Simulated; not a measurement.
A geometry relaxed with B3LYP-D3(BJ)/def2-TZVP, charge 0, multiplicity 1:

```xyz
9

C     -1.9500     0.1026     0.1537
N     -0.7861     0.0558     0.6710
C      0.3237    -0.0263    -0.1505
Si     1.9147    -0.0904     0.5128
H     -2.8180     0.1665     0.8023
H     -2.1202     0.0813    -0.9291
H      0.1744    -0.0497    -1.2352
H      2.1736    -0.0617     1.9595
H      3.0878    -0.1780    -0.3721
```

Write the SMILES and the bond lengths and angles.

`C=NC=[SiH2]`
Bonded distances (Å): C1–N2 1.274, C1–H5 1.086, C1–H6 1.096, N2–C3 1.383, C3–Si4 1.725, C3–H7 1.095, Si4–H8 1.470, Si4–H9 1.472. Angles (°): N2–C1–H5 119.3, N2–C1–H6 122.8, H5–C1–H6 117.9, C1–N2–C3 119.6, N2–C3–Si4 120.9, N2–C3–H7 118.7, Si4–C3–H7 120.4, C3–Si4–H8 122.7, C3–Si4–H9 120.4, H8–Si4–H9 116.9.
